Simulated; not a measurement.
Reactions of CH₅ClGeO₂, SMILES `[CH3][Ge]([OH])([OH])[Cl]`.

Isolated molecules relaxed with PBE0-D4/def2-TZVP; ΔE leaves out vibrations. CCSD(T)/CBS adds triple-zeta CCSD(T) − MP2 to the extrapolated MP2 energy (def2 sets, frozen cores). This one scheme is used for every species. DFT in def2-TZVPP. B3LYP here is the variant with VWN-RPA as its local correlation; programs differ in this. Elements past krypton have def2 core potentials. For Ge, In, Sb, Se outer-core shells are correlated without core-valence functions, which leaves a few kJ/mol of doubt a bond. Scalar relativity is left out up to krypton. One conformer a species, not always the lowest.

| reaction | B3LYP-D4 (kJ/mol) | PBE0-D4 (kJ/mol) | ωB97M-V (kJ/mol) |
| --- | --- | --- | --- |
| `[CH3][Ge]([OH])([OH])[Cl]` + `[SiH3][NH][SbH2]` → `[CH3][GeH]([OH])[Cl]` + `[OH][SbH][NH][SiH3]` | 24 | 28 | 27 |
| `[CH3][Ge]([OH])([OH])[Cl]` + `[SH][In]([Cl])[Cl]` → `[OH][Ge]([OH])([SH])[Cl]` + `[CH3][In]([Cl])[Cl]` | 50 | 50 | 51 |
| `[CH3][Ge]([OH])([OH])[Cl]` + `COC(F)[SeH]` → `C[O][Ge]([CH3])([OH])[Cl]` + `OC(F)[SeH]` | 1 | 1 | 3 |
| `[CH3][Ge]([OH])([OH])[Cl]` + `NB(S)Cl` → `[OH][Ge]([OH])([Cl])[Cl]` + `CB(N)S` | 13 | 14 | 14 |
| `[CH3][Ge]([OH])([OH])[Cl]` + H₂ → `[CH3][GeH]([OH])[Cl]` + H₂O | 33 | 27 | 33 |
| `[CH3][Ge]([OH])([OH])[Cl]` + `NC=O` → `[CH3][Ge]([NH2])([OH])[Cl]` + `O=CO` | 33 | 31 | 30 |
| `[CH3][Ge]([OH])([OH])[Cl]` + `C[SiH](F)[GeH3]` → `[CH3][Ge]([OH])([OH])[GeH3]` + `C[SiH](F)Cl` | -33 | -30 | -34 |
| `[CH3][Ge]([OH])([OH])[Cl]` + `N=C(O)Cl` → `COC(=N)Cl` + `[OH][GeH]([OH])[Cl]` | 107 | 112 | 111 |
| `[CH3][Ge]([OH])([OH])[Cl]` + `C[CH2][ZnH]` → `C[CH2][Zn][CH3]` + `[OH][GeH]([OH])[Cl]` | 24 | 23 | 23 |

(1) Give the CCSD(T)/CBS values in the same order. (Estimate.)

Largest T1 diagnostic: 0.016, for `O=CO`.

## Answers

(1) The calculation gave: 23, 54, 3, 18, 31, 29, -35, 114, 21 kJ/mol.

Wall times of runs on species here (2 to 13 atoms): PBE0-D4/def2-TZVPP single point (26 runs), 0.05 to 13 s each on 2 to 4 threads, plus one NVIDIA H100 GPU for 2 of the runs; PBE0-D4/def2-TZVP vibrational analysis (21 runs), 0.15 s to 5.5 min each on 2 to 4 threads, plus one NVIDIA H100 GPU for one of the runs. They ran on various AMD EPYC, Arm Neoverse and Intel Xeon processors (where recorded). Some hosts and some GPUs were shared, and the program was a development build.
